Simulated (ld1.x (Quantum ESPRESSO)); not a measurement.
# How hard is this Al (Z = 13) ultrasoft potential?

```
Element                 : Al
Generator               : ld1.x (Quantum ESPRESSO) 7.5
Type                    : ultrasoft
Functional              : LDA (PZ)
Relativity              : scalar-relativistic
Frozen core             : [He]
Valence charge          : 11
Reference configuration : 2s2 2p6 3s1.5 3p1.5
Partial waves           : 2s (bound): rcut 1.20, rcutus 1.35 bohr; 3s (bound): rcut 1.20, rcutus 1.35 bohr; 2p (bound): rcut 1.05, rcutus 1.15 bohr; 3p (bound): rcut 1.05, rcutus 1.15 bohr
Local potential         : all-electron potential smoothed inside 1.30 bohr (lloc = -1)
Core correction         : none
Augmentation charge     : PSQ, inside the norm-conserving radii
```

The pseudo-atom Hamiltonian at the reference potential is diagonalised in spherical Bessel functions j_l(qr) that vanish at 20 bohr, with q² up to the cutoff. All-electron valence levels (Ry): 2s -7.9680, 3s -0.6079, 2p -5.1905, 3p -0.2288.

Task: How do the lowest levels (Ry) of each channel move with the cutoff, and are there ghosts?

Result:

```json
{"cutoff (Ry)": "8", "s #1": "-7.5097", "s #2": "-0.3805", "p #1": "-2.5859", "p #2": "-0.0770", "d #1": "0.0435", "f #1": "0.1036", "f #2": "0.2236", "Σ f·Δε (mRy)": "17113.5"}
{"cutoff (Ry)": "21", "s #1": "-7.9515", "s #2": "-0.4734", "p #1": "-4.7747", "p #2": "-0.1535", "d #1": "0.0433", "f #1": "0.1036", "f #2": "0.2236", "Σ f·Δε (mRy)": "2843.3"}
{"cutoff (Ry)": "40", "s #1": "-7.9675", "s #2": "-0.5791", "p #1": "-5.1584", "p #2": "-0.1787", "d #1": "0.0433", "f #1": "0.1036", "f #2": "0.2236", "Σ f·Δε (mRy)": "312.2"}
{"cutoff (Ry)": "70", "s #1": "-7.9680", "s #2": "-0.6072", "p #1": "-5.1898", "p #2": "-0.2049", "d #1": "0.0433", "f #1": "0.1036", "f #2": "0.2236", "Σ f·Δε (mRy)": "41.7"}
{"cutoff (Ry)": "110", "s #1": "-7.9681", "s #2": "-0.6079", "p #1": "-5.1904", "p #2": "-0.2283", "d #1": "0.0433", "f #1": "0.1036", "f #2": "0.2236", "Σ f·Δε (mRy)": "1.7"}
{"cutoff (Ry)": "200", "s #1": "-7.9681", "s #2": "-0.6080", "p #1": "-5.1905", "p #2": "-0.2288", "d #1": "0.0433", "f #1": "0.1036", "f #2": "0.2236", "Σ f·Δε (mRy)": "0.2"}
{"cutoff (Ry)": "400", "s #1": "-7.9681", "s #2": "-0.6080", "p #1": "-5.1905", "p #2": "-0.2289", "d #1": "0.0433", "f #1": "0.1036", "f #2": "0.2236", "Σ f·Δε (mRy)": "0.0"}
```

Result: no extra level below or beside the all-electron valence levels (s, p, d, f tested); 10 mRy is reached at 90 Ry and 1 mRy at 160 Ry.

Test run stopped at test 5 of 9 (negative rho), 3 before it not solved.

The calculation behind this took 3.9 s (wall time) on one thread (processor not recorded).
